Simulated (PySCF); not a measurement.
Structure from NMR data

Molecular formula: C7H14Si. Simulated spectra:

1H NMR (600 MHz, computed): δ 7.37 (m, 2H), 3.77 (d, 2H), 1.12 (s, 9H), 0.77 (m, 1H).

13C{1H} NMR (computed): δ 120.6 (CH), 29.8 (CH3), 21.4 (C), 1.7 (CH).

[PySCF: NMR shieldings at PBE0/pcSseg-1/GIAO; GFN2-xTB structure; in vacuum; fast rotation and ring inversion assumed for equivalent nuclei; one computed conformer; non-relativistic]

Scale: 1H (31.72 ppm) and 13C (186.93 ppm) vs TMS (reference shieldings calculated alike).

Task: Which of these isomers gave the spectra?
A. C=C[SiH]1CCCCC1
B. CC(C)(C)[SiH2]C1C=C1
C. C=C(C=C(C)C)C[SiH3]

Result: B. 

1. Rings plus π bonds: 2 (1 ring in the answer).
2. 4 carbon signals for 7 carbons: some carbons are equivalent by symmetry or fast rotation.
3. Carbon types of the structure: 1 × C, 3 × CH, 3 × CH3, leaving 2 H on heteroatoms.
4. δC 120.6: alkene CH; as expected for a trigonal carbon in a double bond.
5. δC 29.8: methyl carbon; aliphatic region, no heteroatom directly attached.
6. δC 1.7: three-membered-ring carbon; carbons of three-membered rings are unusually shielded.
7. δH 7.37: hydrogen on an alkene CH; a vinylic proton, deshielded by the sp2 carbon and the C=C anisotropy.
8. δH 0.77: hydrogen on a three-membered-ring carbon; cyclopropane-type protons are shielded by the ring.

The others: C=C[SiH]1CCCCC1 would give 5 carbon signals, not 4; C=C(C=C(C)C)C[SiH3] would give 7 carbon signals, not 4.

Shifts are as computed. Against solution values, carbons near 30 ppm lie about +3 ppm off and those near 130 ppm about +5 ppm. Of 1211 compounds with measured shifts, 218 miss one by over three times the rms of a fit or turn the order of signals round; such compounds aren't used in these exercises. No couplings were computed; multiplicities are counted from neighbouring protons, with m where these are inequivalent, close in shift, in a saturated or five-membered ring or joined by F or P, and br s for small geminal =CH2 splittings.

Timing: 3 timed runs behind this (PBE0/pcSseg-1 NMR shielding; inputs of 22 atoms) took 51 s to 2.3 min of wall time each, on one thread of Arm Neoverse V2 or Intel Xeon at 2.5 GHz (where recorded). Some hosts were shared with other jobs, which can slow a run.
